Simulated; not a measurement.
Reactions of `N[SiH]([AlH2])[SiH3]`.

Computed with an electronic-structure code on PBE0-D4/def2-TZVP structures; ΔE is electronic, products minus reactants. CBS: MP2 limit from def2 TZ/QZ plus the TZ coupled-cluster correction, frozen cores. This one scheme is used for every species. def2 core potentials past Kr. For Ga, Ge, Sn outer-core shells are correlated without core-valence functions, which leaves a few kJ/mol of doubt a bond. Scalar relativity is left out up to krypton. Each species was taken in one conformer, which may not be the lowest.

```json
{"reaction": "`N[SiH]([AlH2])[SiH3]` + `BOC[SiH2]C` → `BO[SiH](N)[SiH3]` + `C[SiH2][CH2][AlH2]`", "CCSD/CBS(def2) (kJ/mol)": "-228", "CCSD(T)/CBS(def2) (kJ/mol)": "-226"}
{"reaction": "`N[SiH]([AlH2])[SiH3]` + `Cl[CH2][GeH3]` → `N[SiH]([SiH3])CCl` + `[AlH2][GeH3]`", "CCSD/CBS(def2) (kJ/mol)": "-52", "CCSD(T)/CBS(def2) (kJ/mol)": "-51"}
{"reaction": "`N[SiH]([AlH2])[SiH3]` + `C[SiH](N)BF` → `N[SiH]([SiH3])BF` + `C[SiH](N)[AlH2]`", "CCSD/CBS(def2) (kJ/mol)": "0", "CCSD(T)/CBS(def2) (kJ/mol)": "0"}
{"reaction": "`N[SiH]([AlH2])[SiH3]` + `BC` → `N[SiH2][AlH2]` + `BC[SiH3]`", "CCSD/CBS(def2) (kJ/mol)": "-16", "CCSD(T)/CBS(def2) (kJ/mol)": "-15"}
{"reaction": "`N[SiH]([AlH2])[SiH3]` + `C[SiH](F)F` → `F[SiH](F)[SiH3]` + `C[SiH](N)[AlH2]`", "CCSD/CBS(def2) (kJ/mol)": "28", "CCSD(T)/CBS(def2) (kJ/mol)": "29"}
{"reaction": "`N[SiH]([AlH2])[SiH3]` + `CC(=N)O` → `C/C(O)=[N]\\[AlH2]` + `N[SiH2][SiH3]`", "CCSD/CBS(def2) (kJ/mol)": "-97", "CCSD(T)/CBS(def2) (kJ/mol)": "-96"}
{"reaction": "`N[SiH]([AlH2])[SiH3]` + `N[Si](O)([SiH3])O[SiH3]` → `N[SiH]([SiH3])O[SiH3]` + `N[Si](O)([AlH2])[SiH3]`", "CCSD/CBS(def2) (kJ/mol)": "21", "CCSD(T)/CBS(def2) (kJ/mol)": "20"}
{"reaction": "`N[SiH]([AlH2])[SiH3]` + `[CH3][GaH][NH2]` → `[NH2][GaH][SiH3]` + `C[SiH](N)[AlH2]`", "CCSD/CBS(def2) (kJ/mol)": "-26", "CCSD(T)/CBS(def2) (kJ/mol)": "-25"}
{"reaction": "`N[SiH]([AlH2])[SiH3]` + `BCB(O)F` → `N[Si](O)([AlH2])[SiH3]` + `BCBF`", "CCSD/CBS(def2) (kJ/mol)": "42", "CCSD(T)/CBS(def2) (kJ/mol)": "42"}
{"reaction": "`N[SiH]([AlH2])[SiH3]` + `C=[N][SnH2][CH3]` → `C=N[SiH](N)[SiH3]` + `[CH3][SnH2][AlH2]`", "CCSD/CBS(def2) (kJ/mol)": "-99", "CCSD(T)/CBS(def2) (kJ/mol)": "-95"}
```

Largest T1 diagnostic: 0.015, for `[NH2][GaH][SiH3]`.

Wall-clock times of runs on species here (7 to 15 atoms): PBE0-D4/def2-TZVP relaxation (28 runs), 3.8 s to 2.5 min each on 2 to 4 threads, plus one NVIDIA H100 GPU for 2 of the runs; PBE0-D4/def2-TZVP vibrational analysis (14 runs), 31 s to 3.7 min each on 2 to 4 threads. They ran on various AMD EPYC, Arm Neoverse and Intel Xeon processors (where recorded). Some hosts and some GPUs were shared, and the program was a development build.
